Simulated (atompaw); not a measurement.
**What the settings do to the PAW (atompaw) potential of Ra (Z = 88)**

Base potential:

atompaw 4.2.0.5 input, output lines left out:

```
Ra 88
GGA-PBE scalarrelativistic loggrid 2001 logderivrange -5 5 251
7 7 6 4 0 0
7 0 1.5
7 1 0
6 2 0
0 0 0
c
c
c
c
c
v
v
c
c
c
c
v
v
c
c
c
v
c
2
3.00 2.60 2.05 2.75
n
n
y
0.7
n
custom rrkj gramschmidtortho besselshape
bessel
2.85
3.00
3.00
3.00
3.00
3.00
```

All-electron outer shells of the reference configuration (PBE, scalar-relativistic, ld1.x):

```tsv
shell	level (eV)	outermost node (bohr)	outermost maximum (bohr)
5d	-71.93	0.46	0.88
6s	-37.68	0.86	1.53
6p	-19.26	0.98	1.84
7s	-5.42	1.99	3.95
6d	-3.61	1.22	2.92
7p	-2.75	2.54	5.33
```

Cutoffs, loose and tight: the cutoffs (Ry, on a coarse ladder) from which the occupation-weighted sum of valence levels, in a spherical-Bessel basis at the reference potential, stays within 10 and 1 mRy of its value at 400 Ry. They see the waves, projectors and local potential, not the compensation charge or the core. A dash means not determined.

A true bound ghost makes a file unfit for plane-wave use even where its test errors are small: the radial tests pick states by their node count and pass the ghost by.

```tsv
change	outcome	cutoff, loose	cutoff, tight	bound ghosts
base	generated	10 Ry	15 Ry	none
local potential bessel scheme, radius 1.60 bohr	generated	10 Ry	15 Ry	none
functional LDA (PW92)	generated	10 Ry	15 Ry	none
wave 6d channel at 0.7 Ry: rc 3.00 bohr becomes 6d channel at 8.42 Ry: rc 3.00 bohr	generated	10 Ry	15 Ry	none
wave 6d channel at 0.7 Ry: rc 3.00 bohr becomes 6d channel at 0.7 Ry: rc 2.02 bohr	generated	10 Ry	15 Ry	none
```

Q: What comes out with this change to the base: core [Xe] 4f14 5d10 6s2, valence charge 8; reference 6p6 6d0 7s1 7p1; waves now 7s (bound): rc 3.00 bohr; 7s channel at 3 Ry: rc 3.00 bohr; 6p (bound): rc 2.60 bohr; 7p (bound): rc 3.00 bohr; 6d (bound): rc 3.00 bohr; 6d channel at 3 Ry: rc 3.00 bohr; local potential bessel scheme, radius 2.10 bohr; core correction smooth core density matched at 1.85 bohr; augmentation besselshape compensation charge, radius 2.55 bohr; PAW radius 3.00 bohr; waves and projectors: custom rrkj gramschmidtortho?

A: outcome: generated; cutoff, loose: 12 Ry; cutoff, tight: 18 Ry; bound ghosts: s.

Q: What comes out with this change to the base: all radii scaled by about 0.75 (s 2.16, p 2.26, d 2.26 bohr); local potential bessel scheme, radius 1.54 bohr; augmentation besselshape compensation charge, radius 1.96 bohr; PAW radius 2.26 bohr; waves and projectors: custom rrkj gramschmidtortho; core correction smooth core density matched at 2.08 bohr?

A: outcome: generated, no UPF (negative core plus compensation charge); cutoff, loose: 15 Ry; cutoff, tight: 18 Ry; bound ghosts: none.

Q: What comes out with this change to the base: augmentation besselshape compensation charge, radius 2.60 bohr; PAW radius 3.00 bohr; waves and projectors: modrrkj vanderbiltortho?

A: outcome: failed: atompaw: The overlap operator has at least one negative eigenvalue!. Cause: the overlap operator built from these waves and projectors is not positive definite.

Run times: 8 timed runs behind this (1 unconverged or failed) lasted 17 to 62 s of wall time each (median 47 s), on one thread (processor not recorded).
